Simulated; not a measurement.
The aim was a calculation of C5H16NSi2, doublet, at a GFN2-xTB geometry with R2SCAN/STO-3G.

Input for the program:
Input:
```yaml
crystal:
  periodic: [false, false, false]
  atoms:
    - {symbol: C, position_ang: [2.27928006, -1.49503263, -0.28636687]}
    - {symbol: Si, position_ang: [1.60822025, -0.06450976, 0.78385682]}
    - {symbol: C, position_ang: [2.92110092, 1.31525255, 0.93231463]}
    - {symbol: N, position_ang: [0.23353877, 0.67175449, -0.00113866]}
    - {symbol: Si, position_ang: [-1.36585223, 0.05421541, -0.30893392]}
    - {symbol: C, position_ang: [-1.24774487, -1.71610386, -0.99088065]}
    - {symbol: C, position_ang: [-2.16695434, 1.21723223, -1.58841890]}
    - {symbol: C, position_ang: [-2.39794683, 0.03164064, 1.29546468]}
    - {symbol: H, position_ang: [2.42265964, -1.16150766, -1.31257292]}
    - {symbol: H, position_ang: [3.23645239, -1.84236497, 0.09062777]}
    - {symbol: H, position_ang: [1.60290620, -2.34177979, -0.30566430]}
    - {symbol: H, position_ang: [3.16179839, 1.72363772, -0.04810711]}
    - {symbol: H, position_ang: [3.83980862, 0.93237192, 1.36436644]}
    - {symbol: H, position_ang: [2.57956042, 2.13397503, 1.55798809]}
    - {symbol: H, position_ang: [0.31190178, 1.67291693, -0.10017321]}
    - {symbol: H, position_ang: [-2.21956968, -2.07161520, -1.31902489]}
    - {symbol: H, position_ang: [-0.88845223, -2.40259817, -0.23143553]}
    - {symbol: H, position_ang: [-0.57282074, -1.77357173, -1.83804018]}
    - {symbol: H, position_ang: [-1.59576374, 1.24569789, -2.51109199]}
    - {symbol: H, position_ang: [-2.23392096, 2.23325811, -1.21127187]}
    - {symbol: H, position_ang: [-3.17343406, 0.89521828, -1.83548865]}
    - {symbol: H, position_ang: [-2.52952395, 1.03192556, 1.69655917]}
    - {symbol: H, position_ang: [-3.38553702, -0.38682457, 1.12935625]}
    - {symbol: H, position_ang: [-1.91039838, -0.56483337, 2.06034593]}
basis:
  gaussian:
    orbitals: STO-3G
hamiltonian:
  xc: r2scan
magnetization: {spin_polarized: true, initial_magnetization: 3}
```

The log (banner, timings and long lists left out):

```
Functional definition: r2SCAN
846 factors; integrals over basis functions are off by at most 3.8e-5 eV
mean field evaluation 1: about -22412.0899 eV, gradient 1.5e1 eV
mean field evaluation 2: about -22412.4473 eV, gradient 1.5e1 eV
mean field evaluation 4: about -22413.9237 eV, gradient 1.2e0 eV
mean field evaluation 8: about -22413.7696 eV, gradient 7.7e-2 eV
mean field evaluation 16: about -22413.7696 eV, gradient 6.9e-5 eV
mean field -22413.76960615 eV, -823.6908404273 hartree, gradient 2.0e-5 eV, S^2 3.752405; 0 other end points of the search recorded, 0 dependent functions left out
reference -22413.76961695 eV, -823.6908408243 hartree; 42, 39 occupied and 22, 25 virtual orbitals, 846 factors
Total energy: -22413.76961695 eV, -823.6908408243 hartree
```

Task: Diagnose this run.

Result: 3 unpaired electrons were typed, another state of the same parity. The run ends without an error, but with the wrong result: -823.69084 Eh against -824.00289 Eh for the correct input (195.8 kcal/mol). Signs: <S^2> 3.75 in place of 0.75. Mend: 1.
```diff
   xc: r2scan
-magnetization: {spin_polarized: true, initial_magnetization: 3}
+magnetization: {spin_polarized: true, initial_magnetization: 1}
```
